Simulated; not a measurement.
The numbers below are computed, except where a source is named.
Rf6+, 98 electrons, occupied as [Hg] 5f12 6p5 6d1 (not the ground configuration). Code: a radial shooting solver on a logarithmic mesh with Libxc functionals. Model: scalar-relativistic Kohn-Sham, r2SCAN, spin-polarised, spherical densities, finite nucleus; open shells are filled with parallel spins first (spin-orbit coupling, left out, can overturn this in heavy ions); meta-GGA in the generalised Kohn-Sham scheme; Fermi nuclear charge, rms radius 5.95 fm (estimated from 0.836 A^(1/3) + 0.57 fm).

Unscreened Slater integrals over Kohn-Sham orbitals (cm^-1). They are taken over the spin-up orbitals. Empty in this configuration: 7s.

| integral | value |
|---|---|
| F0(6d,6d) | 113730 |
| F2(6d,6d) | 62452 |
| F4(6d,6d) | 42716 |
| F0(6d,5f) | 137790 |
| F2(6d,5f) | 46770 |
| F4(6d,5f) | 24772 |
| G1(6d,5f) | 19430 |
| G3(6d,5f) | 16920 |
| G5(6d,5f) | 13500 |
| F0(6d,6p) | 126290 |
| F2(6d,6p) | 64923 |
| G1(6d,6p) | 74048 |
| G3(6d,6p) | 47294 |
| F0(6d,6s) | 132680 |
| G2(6d,6s) | 38544 |
| F0(6d,7s) | 95968 |
| G2(6d,7s) | 30576 |
| F0(5f,5f) | 225440 |
| F2(5f,5f) | 114300 |
| F4(5f,5f) | 75676 |
| F6(5f,5f) | 55987 |
| F0(5f,6p) | 169370 |
| F2(5f,6p) | 71881 |
| G2(5f,6p) | 39342 |
| G4(5f,6p) | 30582 |
| F0(5f,6s) | 194350 |
| G3(5f,6s) | 54908 |
| F0(5f,7s) | 108780 |
| G3(5f,7s) | 7149.1 |
| F0(6p,6p) | 147010 |
| F2(6p,6p) | 81264 |
| F0(6p,6s) | 159400 |
| G1(6p,6s) | 98133 |
| F0(6p,7s) | 102040 |
| G1(6p,7s) | 12881 |
| F0(6s,6s) | 177740 |
| F0(6s,7s) | 105420 |
| G0(6s,7s) | 5991.5 |
| F0(7s,7s) | 86557 |

Derived for the open shells (J is the average intra-shell exchange parameter used in DFT+U). 5f: F4/F2 = 0.662, F6/F2 = 0.490, J = (286 F2 + 195 F4 + 250 F6)/6435 = 9548 cm^-1. 6p: J = F2/5 = 16250 cm^-1. 6d: Racah B = F2/49 - 5 F4/441 = 790.2 cm^-1, C = 35 F4/441 = 3390 cm^-1, C/B = 4.29, F4/F2 = 0.684, J = (F2 + F4)/14 = 7512 cm^-1.

The run behind this took 0.31 s of wall time on one thread (processor not recorded).
